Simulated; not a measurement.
Species: Fr71+. Configuration: [Ne] 3s2 3p4.

Calculated with a radial shooting solver on a logarithmic mesh with Libxc functionals: scalar-relativistic Kohn-Sham, r2SCAN, spin-polarised, spherical densities, finite nucleus; open shells are filled with parallel spins first (spin-orbit coupling, left out, can overturn this in heavy ions); meta-GGA in the generalised Kohn-Sham scheme; Fermi nuclear charge, rms radius 5.6951 fm.

Energy parts (eV):
total: -490999.03
kinetic: 586218.43
electron-nucleus: -1114517.40
Hartree: 42882.33
exchange-correlation: -5582.38

Orbitals (lengths in bohr, moments of r in powers of bohr; r(max) is where P^2 peaks; r(90%) holds 90 % of the orbital's charge):
\begin{tabular}{lrrrrrr}
orbital & occ. & eigenvalue (eV) & r(90%) & <r> & <r^2> & r(max) \\ \hline
1s up & 1 & -107647.2 & 0.0273 & 0.01480 & 0.0003055 & 0.008952 \\
1s down & 1 & -107632.8 & 0.0272 & 0.01480 & 0.0003054 & 0.008952 \\
2s up & 1 & -24577.54 & 0.0958 & 0.06162 & 0.004505 & 0.05227 \\
2s down & 1 & -24572.14 & 0.0958 & 0.06161 & 0.004502 & 0.05228 \\
2p up & 3 & -21737.19 & 0.0920 & 0.05647 & 0.003895 & 0.04397 \\
2p down & 3 & -21726.07 & 0.0920 & 0.05648 & 0.003895 & 0.04399 \\
3s up & 1 & -9802.030 & 0.219 & 0.1502 & 0.02576 & 0.1422 \\
3s down & 1 & -9767.633 & 0.219 & 0.1504 & 0.02581 & 0.1423 \\
3p up & 3 & -8973.940 & 0.223 & 0.1503 & 0.02612 & 0.1418 \\
3p down & 1 & -8939.467 & 0.223 & 0.1504 & 0.02617 & 0.1419 \\
\end{tabular}

The highest occupied level is 3p down at -8939.5 eV. For comparison, the ionisation energy in NIST's Atomic Spectra Database is 8800 eV (theoretical). In exact Kohn-Sham theory the highest level is minus the ionisation energy, but local and semilocal functionals leave it too shallow, through self-interaction and a potential that decays too fast; potentials with the right tail come closer. Spin moment in Bohr magnetons: 2.

Cost: the run behind this needed 0.11 s on one thread (processor not recorded).
